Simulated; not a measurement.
Values are calculated unless marked as measured or tabulated.
All-electron atom: Fr2+ in [Hg] 6p5. Level of theory: Dirac Kohn-Sham, PBEsol, spin-unpolarised, spherical densities, point nucleus; open shells fill j = l - 1/2 first (a radial shooting solver on a logarithmic mesh with Libxc functionals).

Normalised radial functions P(r) = r R(r) (large component), r in bohr:

r,5d5/2
0.001645,0.0000
0.002211,0.0001
0.002997,0.0002
0.00403,0.0005
0.005418,0.0012
0.007342,0.0029
0.009872,0.0064
0.01327,0.0138
0.01799,0.0295
0.02418,0.0590
0.03251,0.1113
0.04407,0.1963
0.05924,0.3040
0.08029,0.4005
0.108,0.3960
0.1451,0.1987
0.1967,-0.1994
0.2645,-0.5521
0.3556,-0.5227
0.4819,0.0293
0.6479,0.7417
0.871,1.1172
1.18,0.9611
1.587,0.5484
2.151,0.2025
2.892,0.0475
3.888,0.0061
5.269,0.0003
7.085,0.0000

5d5/2: eigenvalue -71.045 eV, 2 radial nodes at r = 0.171, 0.476 bohr, <r> = 1.05 bohr, 90 % of the charge inside 1.54 bohr.

Run time: the run behind this took 0.21 s of wall time on one thread (processor not recorded).
